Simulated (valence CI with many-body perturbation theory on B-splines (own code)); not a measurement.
At2+: electric-dipole lines

Method: configuration interaction combined with many-body perturbation theory (CI+MBPT): five valence electrons over a frozen Dirac-Fock core [Xe] 4f14 5d10, a basis of 11 s, 11 p, 10 d, 8 f, 5 g, 2 h functions for each j, with the one-electron correlation potential Σ1 (screened to all orders), the two-electron term Σ2, the three-electron term Σ3, Breit, model QED; selected single and double excitations, second order for the rest, scaled by the run's own slope (own B-spline code, finite nucleus).

No measured levels were compared; by estimate levels hold to about 250 cm⁻¹ or 0.2 % of their energy and the worst to 1 %, as in measured heavy ions of charge 2 to 7. Among the levels kept, up to 3100 cm⁻¹ of a level comes from second order outside the variational space, and about a tenth of that is noise between levels of different J, which matters for small intervals.

Lines 301 to 350 of 598 in falling wavelength, among levels below 193385 cm⁻¹, chosen from the strongest by gf and those to the six lowest levels. Wavelengths and rates use the calculated energies, so an error of 200 cm⁻¹ moves a line at 321.2 nm by 0.64 % and its rate by three times that or more. Electric multipoles are in the length gauge, E1 and E2 with the static RPA response of the core. Weak lines are less certain than strong ones. Lines between different terms over intervals too small for the method are left out, as are lines whose strength nearly cancels. Where a level lies close to another of its J and parity, the split of strength between their lines is uncertain. The highest levels of a list are the least certain.

Levels are named by their leading jj configuration (3d3/2^4 stands for four electrons in 3d with j = 3/2), which in mixed levels can hold well under half, so a name can repeat and another be missing. Letters in brackets count levels of one name in rising energy.

| λ vac (nm) | Upper | Lower | A (s⁻¹) | S (a.u.) with core polarisation | S without |
| --- | --- | --- | --- | --- | --- |
| 321.2 | (6s^2 6p1/2 6p3/2 7d5/2) J=3/2 [a] | (6s^2 6p1/2 6p3/2 7p3/2) J=3/2 [a] | 6.30e+07 | 4.12e+00 | 4.17e+00 |
| 320.7 | (5f5/2 6s^2 6p1/2 6p3/2) J=5/2 [b] | (6s^2 6p1/2 6p3/2 6d3/2) J=3/2 [b] | 3.60e+07 | 3.52e+00 | 3.61e+00 |
| 320.6 | (5f5/2 6s^2 6p1/2 6p3/2) J=1/2 | (6s^2 6p1/2 6p3/2 6d3/2) J=1/2 [b] | 8.94e+07 | 2.91e+00 | 2.98e+00 |
| 320.0 | (5f7/2 6s^2 6p1/2 6p3/2) J=7/2 [a] | (6s^2 6p1/2 6p3/2 6d3/2) J=5/2 [b] | 2.51e+07 | 3.25e+00 | 3.35e+00 |
| 319.7 | (6s^2 6p1/2 6p3/2 7p3/2) J=3/2 [b] | (6s^2 6p1/2 6p3/2 7s) J=3/2 [b] | 5.01e+07 | 3.23e+00 | 3.34e+00 |
| 319.4 | (6s^2 6p1/2 6p3/2 7d3/2) J=3/2 [a] | (6s^2 6p1/2 6p3/2 7p1/2) J=3/2 [b] | 8.58e+07 | 5.52e+00 | 5.55e+00 |
| 318.6 | (6s^2 6p1/2 6p3/2 7d3/2) J=1/2 [b] | (6s^2 6p1/2 6p3/2 7p3/2) J=3/2 [b] | 1.10e+08 | 3.51e+00 | 3.56e+00 |
| 317.6 | (6s^2 6p1/2^2 6g9/2) J=9/2 | (6s^2 6p1/2 6p3/2 7p3/2) J=7/2 | 3.73e+07 | 5.89e+00 | 5.97e+00 |
| 316.5 | (6s^2 6p1/2 6p3/2 7d5/2) J=5/2 [b] | (6s^2 6p1/2 6p3/2 7p3/2) J=3/2 [b] | 1.78e+08 | 1.67e+01 | 1.70e+01 |
| 316.4 | (6s^2 6p1/2^2 8s) J=1/2 | (6s^2 6p1/2^2 7p1/2) J=1/2 | 1.38e+08 | 4.30e+00 | 4.25e+00 |
| 316.4 | (5g9/2 6s^2 6p1/2^2) J=9/2 | (5f7/2 6s^2 6p1/2^2) J=7/2 | 3.47e+08 | 5.42e+01 | 5.48e+01 |
| 316.0 | (6s^2 6p1/2 6p3/2 8s) J=1/2 | (6s^2 6p1/2 6p3/2 7p1/2) J=3/2 [a] | 9.75e+07 | 3.04e+00 | 3.01e+00 |
| 315.7 | (6s^2 6p1/2 6p3/2 7p3/2) J=1/2 [a] | (6s^2 6p1/2 6p3/2 7s) J=3/2 [a] | 7.23e+07 | 2.25e+00 | 2.34e+00 |
| 314.7 | (6s^2 6p1/2 6p3/2 7p3/2) J=5/2 [a] | (6s^2 6p1/2 6p3/2 6d3/2) J=3/2 [a] | 2.58e+07 | 2.38e+00 | 2.42e+00 |
| 312.1 | (6s^2 6p1/2 6p3/2 8s) J=5/2 | (6s^2 6p1/2 6p3/2 7p1/2) J=5/2 | 7.57e+07 | 6.81e+00 | 6.74e+00 |
| 311.4 | (6s^2 6p1/2 6p3/2 7p3/2) J=3/2 [a] | (6s^2 6p1/2 6p3/2 7s) J=1/2 | 8.22e+07 | 4.90e+00 | 5.06e+00 |
| 310.8 | (6s^2 6p3/2^2 6d3/2) J=3/2 [b] | (6s^2 6p1/2 6p3/2 7p1/2) J=3/2 [a] | 3.16e+07 | 1.87e+00 | 1.89e+00 |
| 310.4 | (6s^2 6p1/2 6p3/2 7p3/2) J=5/2 [b] | (6s^2 6p1/2 6p3/2 7s) J=5/2 | 1.49e+08 | 1.32e+01 | 1.35e+01 |
| 309.9 | (6s^2 6p1/2 6p3/2 7d5/2) J=3/2 [a] | (6s^2 6p1/2 6p3/2 7p3/2) J=1/2 [a] | 2.31e+08 | 1.36e+01 | 1.38e+01 |
| 309.8 | (6s^2 6p1/2 6p3/2 8s) J=3/2 [b] | (6s^2 6p1/2 6p3/2 7p1/2) J=5/2 | 6.98e+07 | 4.10e+00 | 4.04e+00 |
| 309.4 | (6s^2 6p1/2 6p3/2 7d5/2) J=5/2 [a] | (6s^2 6p1/2 6p3/2 7p3/2) J=5/2 [a] | 5.76e+07 | 5.05e+00 | 5.11e+00 |
| 309.3 | (6s^2 6p1/2 6p3/2 7d5/2) J=5/2 [a] | (6s^2 6p1/2 6p3/2 7p1/2) J=3/2 [b] | 1.82e+08 | 1.60e+01 | 1.62e+01 |
| 308.7 | (6s^2 6p1/2 6p3/2 8s) J=3/2 [a] | (6s^2 6p1/2 6p3/2 7p1/2) J=1/2 | 3.54e+07 | 2.06e+00 | 2.02e+00 |
| 308.2 | (6s^2 6p1/2 6p3/2 7d3/2) J=5/2 [a] | (6s^2 6p1/2 6p3/2 7p1/2) J=5/2 | 4.38e+07 | 3.80e+00 | 3.84e+00 |
| 308.2 | (6s^2 6p1/2^2 6f7/2) J=7/2 | (6s^2 6p1/2 6p3/2 6d3/2) J=5/2 [b] | 2.51e+07 | 2.90e+00 | 2.97e+00 |
| 308.2 | (6s^2 6p1/2^2 9d5/2) J=5/2 | (6s^2 6p1/2 6p3/2 7p3/2) J=3/2 [b] | 3.91e+07 | 3.39e+00 | 3.44e+00 |
| 306.6 | (6s^2 6p1/2 6p3/2 7p3/2) J=5/2 [b] | (6s^2 6p1/2 6p3/2 7s) J=3/2 [b] | 9.87e+07 | 8.43e+00 | 8.61e+00 |
| 306.2 | (6s^2 6p1/2 6p3/2 7d5/2) J=7/2 [a] | (6s^2 6p1/2 6p3/2 7p1/2) J=5/2 | 3.66e+07 | 4.15e+00 | 4.21e+00 |
| 304.8 | (5f5/2 6s^2 6p1/2 6p3/2) J=5/2 [b] | (6s^2 6p1/2 6p3/2 6d5/2) J=3/2 [b] | 2.63e+07 | 2.21e+00 | 2.27e+00 |
| 304.7 | (6s^2 6p1/2 6p3/2 7p3/2) J=3/2 [a] | (6s^2 6p1/2 6p3/2 7s) J=3/2 [a] | 4.17e+07 | 2.33e+00 | 2.39e+00 |
| 304.6 | (5f7/2 6s^2 6p1/2 6p3/2) J=7/2 [b] | (6s^2 6p1/2 6p3/2 6d5/2) J=7/2 [b] | 2.33e+07 | 2.60e+00 | 2.70e+00 |
| 303.8 | (6s^2 6p3/2^2 7p3/2) J=3/2 | (6s^2 6p3/2^2 7s) J=3/2 | 5.72e+07 | 3.17e+00 | 3.28e+00 |
| 303.7 | (6s^2 6p1/2 6p3/2 7d5/2) J=7/2 [b] | (6s^2 6p1/2 6p3/2 7p3/2) J=7/2 | 3.98e+07 | 4.41e+00 | 4.46e+00 |
| 303.1 | (6s^2 6p1/2 6p3/2 7d5/2) J=3/2 [b] | (6s^2 6p1/2 6p3/2 7p3/2) J=3/2 [b] | 1.04e+08 | 5.72e+00 | 5.80e+00 |
| 302.7 | (5g7/2 6s^2 6p1/2^2) J=7/2 | (5f5/2 6s^2 6p1/2^2) J=5/2 | 3.38e+08 | 3.70e+01 | 3.74e+01 |
| 300.4 | (6s^2 6p1/2 6p3/2 7d3/2) J=5/2 [b] | (6s^2 6p1/2 6p3/2 7p3/2) J=3/2 [a] | 1.43e+08 | 1.15e+01 | 1.16e+01 |
| 300.0 | (6s^2 6p1/2 6p3/2 7p3/2) J=1/2 [b] | (6s^2 6p1/2 6p3/2 7s) J=3/2 [c] | 6.77e+07 | 1.80e+00 | 1.88e+00 |
| 299.1 | (6s^2 6p1/2 6p3/2 7d5/2) J=1/2 | (6s^2 6p1/2 6p3/2 7p3/2) J=3/2 [b] | 6.60e+07 | 1.74e+00 | 1.77e+00 |
| 297.1 | (6s^2 6p3/2^2 6d3/2) J=3/2 [b] | (6s^2 6p1/2 6p3/2 7p1/2) J=1/2 | 6.97e+07 | 3.61e+00 | 3.65e+00 |
| 294.0 | (5f5/2 6s^2 6p1/2 6p3/2) J=3/2 [b] | (6s^2 6p1/2 6p3/2 6d5/2) J=3/2 [b] | 5.36e+07 | 2.69e+00 | 2.77e+00 |
| 293.7 | (5f7/2 6s^2 6p1/2 6p3/2) J=5/2 [b] | (6s^2 6p1/2 6p3/2 6d3/2) J=3/2 [b] | 3.92e+07 | 2.94e+00 | 3.05e+00 |
| 293.0 | (6s^2 6p1/2 6p3/2 7d3/2) J=3/2 [b] | (6s^2 6p1/2 6p3/2 7p3/2) J=3/2 [a] | 1.08e+08 | 5.34e+00 | 5.40e+00 |
| 291.6 | (6s^2 6p3/2^2 7p3/2) J=5/2 | (6s 6p1/2 6p3/2^3) J=5/2 | 2.39e+07 | 1.76e+00 | 1.75e+00 |
| 290.7 | (6s^2 6p1/2 6p3/2 7d3/2) J=1/2 [b] | (6s^2 6p1/2 6p3/2 7p3/2) J=3/2 [a] | 1.71e+08 | 4.16e+00 | 4.21e+00 |
| 290.6 | (5f5/2 6s^2 6p1/2 6p3/2) J=7/2 [b] | (6s^2 6p1/2 6p3/2 6d5/2) J=5/2 [b] | 1.65e+08 | 1.60e+01 | 1.66e+01 |
| 289.5 | (6s^2 6p1/2 6p3/2 7d3/2) J=7/2 | (6s^2 6p1/2 6p3/2 7p3/2) J=5/2 [a] | 2.55e+07 | 2.44e+00 | 2.47e+00 |
| 286.9 | (6s^2 6p1/2 6p3/2 8p1/2) J=3/2 [b] | (6s^2 6p3/2^2 7s) J=3/2 | 5.63e+07 | 2.62e+00 | 2.74e+00 |
| 285.4 | (6s^2 6p3/2^2 6d5/2) J=3/2 | (6s^2 6p1/2 6p3/2 7p1/2) J=1/2 | 3.71e+07 | 1.70e+00 | 1.72e+00 |
| 280.3 | (5f7/2 6s^2 6p1/2 6p3/2) J=5/2 [b] | (6s^2 6p1/2 6p3/2 6d5/2) J=3/2 [b] | 1.30e+08 | 8.46e+00 | 8.84e+00 |
| 280.0 | (5f7/2 6s^2 6p1/2 6p3/2) J=9/2 [b] | (6s^2 6p1/2 6p3/2 6d5/2) J=7/2 [b] | 3.32e+08 | 3.60e+01 | 3.75e+01 |

Cost: the calculation behind this took 10 min of wall time on one thread of Intel Xeon at 2.3 GHz. The host was shared with other jobs, which can slow a run.
